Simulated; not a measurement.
Reactions of `N=C(F)[SiH2][GeH3]`.

Program: an electronic-structure code. Geometries: PBE0-D4/def2-TZVP. ΔE: electronic, gas phase. CCSD(T)/CBS is the MP2 limit (def2-TZVPP, def2-QZVPP) plus CCSD(T) − MP2 in def2-TZVPP, frozen cores. This one scheme is used for every species. For Ga, Ge outer-core shells are correlated without core-valence functions, which leaves a few kJ/mol of doubt a bond. Scalar relativity is left out up to krypton. One conformer a species, not always the lowest. Close contacts that the SMILES don't draw, and that count in the energies: Ga···O 2.32 Å in `C[CH](O)[GaH2]`; O···Ga 2.40 Å in `C[CH]([GaH2])O[SiH2][GeH3]`.

```
                                                                       reaction  MP2/CBS(def2) (kcal/mol)
            `N=C(F)[SiH2][GeH3]` + `BNC=C` → `B[N]([GeH3])C=C` + `N=C(F)[SiH3]`                       3.0
              `N=C(F)[SiH2][GeH3]` + `N=C=CO` → `N=C=C[SiH2][GeH3]` + `N=C(O)F`                     -33.9
                `N=C(F)[SiH2][GeH3]` + `C=CS` → `C=C[S][GeH3]` + `N=C(F)[SiH3]`                      -7.6
                                    `N=C(F)[SiH2][GeH3]` → `N=C[SiH2][GeH2][F]`                     -19.0
                            `N=C(F)[SiH2][GeH3]` + H₂ → `[SiH3][GeH3]` + `N=CF`                      -5.3
                                `N=C(F)[SiH2][GeH3]` → `[F][GeH2]/[N]=C/[SiH3]`                     -21.2
                             `N=C(F)[SiH2][GeH3]` → `N=[C](F)[GeH3]` + `[SiH2]`                      67.0
                    `N=C(F)[SiH2][GeH3]` + GeH₄ → `[GeH3][SiH2][GeH3]` + `N=CF`                      -7.5
`N=C(F)[SiH2][GeH3]` + `C[CH](O)[GaH2]` → `C[CH]([GaH2])O[SiH2][GeH3]` + `N=CF`                     -23.0
                 `N=C(F)[SiH2][GeH3]` + `NCS` → `SC[NH][GeH3]` + `N=C(F)[SiH3]`                       0.7
```

Question: Give the CCSD(T)/CBS values in the same order. (Best estimate.)

Answer: Computed: 4.4, -30.5, -6.0, -18.2, -6.5, -18.9, 63.1, -7.6, -22.1, 1.8 kcal/mol.

Largest T1 diagnostic: 0.014, for `N=C=CO`.

Wall-clock times of runs on species here (2 to 17 atoms): PBE0-D4/def2-TZVPP single point (22 runs), 0.05 to 9 s each on 2 to 4 threads, plus one NVIDIA H100 GPU for 2 of the runs; PBE0-D4/def2-TZVP vibrational analysis (17 runs), 0.15 s to 2.4 min each on 2 to 4 threads, plus one NVIDIA H100 GPU for one of the runs. They ran on various AMD EPYC, Arm Neoverse and Intel Xeon processors (where recorded). Some hosts and some GPUs were shared, and the program was a development build.
